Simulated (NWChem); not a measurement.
Al₂H₆O₂; SMILES of its parts [AlH2][OH].[AlH2][OH]

```xyz
10

Al     0.0000    -1.4265     0.0000
Al     0.0000     1.4265     0.0000
O      1.2295     0.0000     0.0797
H      2.0079     0.0000    -0.4951
H     -0.2036    -2.1867     1.3796
H      0.2036    -2.1867    -1.3796
O     -1.2295     0.0000    -0.0797
H     -2.0079     0.0000     0.4951
H     -0.2036     2.1867     1.3796
H      0.2036     2.1867    -1.3796
```
Atoms are numbered in this order, from 1.

All runs: NWChem. Medium grid unless said otherwise, to which SCAN and Minnesota functionals are sensitive. Structure relaxed at the B3LYP/6-31G* (spherical d) level. Hybrids' shares of exact exchange are those that their runs print; pure functionals count as 0. The functionals differ in more than this share.

```csv
row,share of exact exchange,orbital gap (eV)
PBE/def2-SVP,0.00,5.44
M06-L/def2-SVP,0.00,6.55
B3LYP/def2-SVP,0.20,7.17
B3PW91/def2-SVP,0.20,7.32
B97-2/def2-SVP,0.21,7.42
M06/def2-SVP,0.27,7.62
MPW1K/def2-SVP,0.43,9.19
Hartree-Fock/def2-SVP,1.00,withheld
```

**Question.** Fit a straight line of the last column on the one before it, predict the withheld value, and compare with the run.

**Answer.** 
1. Means of the 7 shown rows: x = 0.187, y = 7.244. Slope Σ(x − x̄)(y − ȳ)/Σ(x − x̄)² = 0.9753/0.1367 = 7.132; intercept 5.910.
2. The shown rows scatter about the line by 0.327 (root mean square); the largest residual is +0.64, at M06-L/def2-SVP.
3. At x = 1.00 (Hartree-Fock/def2-SVP; beyond the shown range) the line gives 13.04.
4. The run gives 13.84, +0.80 from the line, 2.4 times the scatter.
